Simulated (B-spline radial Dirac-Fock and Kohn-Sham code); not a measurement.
X-ray scattering factor of Ac⁺

System: the Ac⁺ ion, configuration [Rn] 7s2.

The run's input, task.json:

```json
{"items": [{
  "Z": 89,
  "q": 1,
  "cfg": [[1, 0, 2], [2, 0, 2], [2, 1, 6], [3, 0, 2], [3, 1, 6], [3, 2, 10], [4, 0, 2], [4, 1, 6], [4, 2, 10], [4, 3, 14], [5, 0, 2], [5, 1, 6], [5, 2, 10], [6, 0, 2], [6, 1, 6], [7, 0, 2]],
  "A": 227,
  "rrms": 5.6697,
  "do": ["scatter"],
  "s": [0.0, 0.07, 0.09, 0.11, 0.13, 0.16, 0.19, 0.23, 0.28, 0.33, 0.4, 0.48, 0.58, 0.7, 0.85, 1.02, 1.23, 1.48, 1.78, 2.15, 2.59, 3.12, 3.76],
  "pz": [0, 0.1, 0.14, 0.19, 0.27, 0.38, 0.52, 0.73, 1.0, 1.4, 2.0, 2.7, 3.8, 5.3, 7.4, 10.0, 14.0, 20.0, 28.0, 39.0, 54.0],
  "hv_scatter": [10000, 17479.3, 20000, 30000, 50000, 200000, 500000, 1000000]
}]}
```

Run with: `python xray_run.py task.json out`

These are calculated numbers from a radial atomic solver; the model is Dirac-Fock densities. f₀ is the Fourier transform of the spherical electron density, S the Waller-Hartree incoherent function, and s = sin θ/λ.

| s (Å⁻¹) | f₀ | S |
| --- | --- | --- |
| 0 | 88.000 | 0.000 |
| 0.07 | 85.131 | 3.178 |
| 0.09 | 83.605 | 4.478 |
| 0.11 | 81.964 | 5.735 |
| 0.13 | 80.274 | 6.964 |
| 0.16 | 77.724 | 8.786 |
| 0.19 | 75.194 | 10.572 |
| 0.23 | 71.882 | 12.882 |
| 0.28 | 67.909 | 15.669 |
| 0.33 | 64.202 | 18.281 |
| 0.4 | 59.509 | 21.507 |
| 0.48 | 54.763 | 24.732 |
| 0.58 | 49.535 | 28.499 |
| 0.7 | 44.112 | 32.751 |
| 0.85 | 38.494 | 37.534 |
| 1.02 | 33.364 | 42.133 |
| 1.23 | 28.233 | 46.658 |
| 1.48 | 23.344 | 51.026 |
| 1.78 | 19.052 | 55.555 |
| 2.15 | 15.759 | 60.427 |
| 2.59 | 13.460 | 65.249 |
| 3.12 | 11.354 | 69.596 |
| 3.76 | 9.020 | 73.224 |

f₀ starts at the number of electrons, 88, and has fallen to half at s ≈ 0.70 Å⁻¹. The sum of ⟨r²⟩ over the electrons is 90.97 bohr².
